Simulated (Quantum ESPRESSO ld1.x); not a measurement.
Results of a calculation; reference values are marked as such.
All-electron atom: the neptunium ion Np43+ in [Kr] 4d10 4f4. Code: ld1.x of Quantum ESPRESSO 7.5. Model: Dirac Kohn-Sham, LDA (Slater exchange, Perdew-Zunger correlation), spin-unpolarised, spherical densities, point nucleus; open shells are shared between the two j in proportion to 2j + 1.

Unscreened Slater integrals over Kohn-Sham orbitals (hartree). Large and small components are both included. Empty in this configuration: 5p1/2, 5p3/2, 5s1/2.

integral,value
"F0(5p3/2,5p3/2)",1.5355
"F2(5p3/2,5p3/2)",0.81117
"F0(5p3/2,5p1/2)",1.5878
"G2(5p3/2,5p1/2)",0.79260
"F0(5p3/2,5s1/2)",1.5928
"G1(5p3/2,5s1/2)",1.0296
"F0(5p3/2,4f7/2)",1.8742
"F2(5p3/2,4f7/2)",0.63294
"G2(5p3/2,4f7/2)",0.17461
"G4(5p3/2,4f7/2)",0.17159
"F0(5p3/2,4f5/2)",1.8789
"F2(5p3/2,4f5/2)",0.62782
"G2(5p3/2,4f5/2)",0.17254
"G4(5p3/2,4f5/2)",0.16936
"F0(5p1/2,5p1/2)",1.6502
"F0(5p1/2,5s1/2)",1.6558
"G1(5p1/2,5s1/2)",1.1275
"F0(5p1/2,4f7/2)",1.9831
"G4(5p1/2,4f7/2)",0.20409
"F0(5p1/2,4f5/2)",1.9884
"G2(5p1/2,4f5/2)",0.21085
"F0(5s1/2,5s1/2)",1.6618
"F0(5s1/2,4f7/2)",1.9915
"G3(5s1/2,4f7/2)",0.21240
"F0(5s1/2,4f5/2)",1.9968
"G3(5s1/2,4f5/2)",0.20926
"F0(4f7/2,4f7/2)",2.9973
"F2(4f7/2,4f7/2)",1.6057
"F4(4f7/2,4f7/2)",1.0526
"F6(4f7/2,4f7/2)",0.77171
"F0(4f7/2,4f5/2)",3.0153
"F2(4f7/2,4f5/2)",1.6121
"F4(4f7/2,4f5/2)",1.0560
"G2(4f7/2,4f5/2)",1.5938
"G4(4f7/2,4f5/2)",1.0446
"G6(4f7/2,4f5/2)",0.76577
"F0(4f5/2,4f5/2)",3.0337
"F2(4f5/2,4f5/2)",1.6192
"F4(4f5/2,4f5/2)",1.0600

Time and hardware: the run behind this took 1.4 s of wall time on one thread (processor not recorded).
